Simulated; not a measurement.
Species: Gd2+. Configuration: [Xe] 4f7 5f1 (not the ground configuration). Method: Dirac Kohn-Sham, PBE, spin-unpolarised, spherical densities, point nucleus; open shells fill j = l - 1/2 first; computed with a radial shooting solver on a logarithmic mesh with Libxc functionals.

Radial electron density D(r) = 4 pi r^2 rho(r):

r (bohr)  D(r) (e/bohr)
0.00174           10.15
0.002041          12.95
0.002396          16.42
0.002811          20.66
0.003299          25.75
0.003872          31.75
0.004543          38.66
0.005332          46.39
0.006257          54.71
0.007342          63.26
0.008616          71.48
0.01003           78.35
0.01177           83.88
0.01381           86.99
0.01621           87.33
0.01902           85.13
0.02232           81.43
0.0262            78.05
0.03074           77.23
0.03608           80.80
0.04234           89.08
0.04968           100.1
0.0583            109.6
0.06842           113.0
0.08029           108.0
0.09422           97.20
0.1106            87.39
0.1298            85.42
0.1523            92.01
0.1787            99.39
0.2097            96.77
0.2461            80.33
0.2888            58.23
0.3389            43.74
0.3977            42.63
0.4667            48.13
0.5477            49.14
0.6427            41.48
0.7542            29.66
0.8851            19.95
1.039             14.50
1.219             11.65
1.43              9.162
1.665             6.446
1.954             3.709
2.293             1.742
2.691            0.6906
3.158            0.2817
3.706            0.1849
4.349            0.1966
5.103            0.2135
5.989            0.1945
7.028            0.1369
8.248           0.07232
9.679           0.02811
11.36          0.007561
13.33          0.001311
15.64         0.0001381

D(r) has 5 maxima, at r = 0.0152, 0.0673, 0.187, 0.518, 5.14 bohr, and minima at 0.0295, 0.124, 0.370, 3.83 bohr, inside which lie 2.02, 11.17, 29.30, 61.16 electrons.

Run time: the calculation behind this took 0.25 s (wall time) on one thread (processor not recorded).
